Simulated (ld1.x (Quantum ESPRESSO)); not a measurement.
## Configuration tests for oxygen (O) (TM)

ld1.x (Quantum ESPRESSO) 7.5 input, shortened:

```
&input
   title='O', zed=8., rel=0, dft='PBE', iswitch=3,
   config='[He] 2s2 2p4'
 /
 &inputp
   pseudotype=2, tm=.true., lloc=-1, rcloc=1.80,
   nlcc=.true., rcore=0.60
 /
2
2S  1  0   2.00   0.00  0.70  0.70  0.0
2P  2  1   4.00   0.00  1.90  1.90  0.0
 &test
   configts(1)='2s2 2p4'
 /
```

Energies are relative to the spin-unpolarised reference configuration 2s2 2p4; without spin polarisation the order of configurations can differ from experiment.

```tsv
valence configuration	charge	ΔE all-electron (eV)	error AE − PS (meV)
2s2 2p3	+1	16.439	+45
2s2 2p2	+2	50.033	+455
2s2 2p1	+3	103.905	+1917
2s1 2p4	+1	31.609	-132
2s2 2p0	+4	180.807	+5473
2s0 2p6	0	29.828	-8.3
2s2 2p3.5	+0.5	6.290	+5.6
```

Run time: the calculation behind this took 0.56 s on one thread (processor not recorded).
